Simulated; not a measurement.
Born–Oppenheimer molecular dynamics of COS + H4Si (8 atoms, charge 0, multiplicity 1). It starts from a relaxed structure.

These are results of RKS r2SCANh-D4/6-31G, not measurements.

* ensemble: NVT, Nosé–Hoover chain
* time step: 0.5 fs
* steps asked: 300
* set temperature: 300 K
* thermostat: time constant 300 fs, chain length 1
* seed: 489800

First frame:

```xyz
8
Properties=species:S:1:pos:R:3
Si -0.155 -0.014 -1.491
H -0.646 0.522 -2.801
H -0.416 -1.486 -1.419
H -0.882 0.677 -0.375
H 1.313 0.249 -1.362
O 0.782 -0.923 1.712
C 0.319 -0.084 2.402
S -0.314 1.059 3.335
```

What does the run give?

All steps were run.

```json
{"steps done": "300", "time covered": "150 fs", "mean temperature over the second half": "164 K", "spread of the potential energy over the second half": "3.3 meV per atom", "mean potential energy of the second half above the start": "14.3 meV per atom"}
```

The conserved energy stayed within 0.14 meV per atom of its start (net change 0.042 meV per atom), so the integration is sound. The mean temperature of the second half is 45 % below the set value. A run of 0.15 ps of so small a system gives no equilibrium averages. Limits of this set-up: no polarisation functions.

What happens to the structure?

The same pairs are bonded in the first frame and the last. Pairs count as bonded within 1.25 times the sum of covalent radii (0.12 Å more for H–H). Another seed would give other details.

How do temperature and energy run in time?


```tsv
time (fs)	T (K)	potential energy less start (eV)	conserved less start (meV/atom)
0	300	0.000	0.00
12.5	131	0.132	0.11
25	151	0.117	0.08
37.5	250	0.040	0.03
50	108	0.151	0.10
62.5	135	0.131	0.09
75	212	0.071	0.02
87.5	95	0.164	0.12
100	181	0.098	0.07
112.5	197	0.088	0.05
125	103	0.163	0.11
137.5	207	0.084	0.07
150	219	0.077	0.04
```

Time of the run: 30 min on 1 thread of Arm Neoverse N1, on a shared host, peak memory 0.13 GiB.
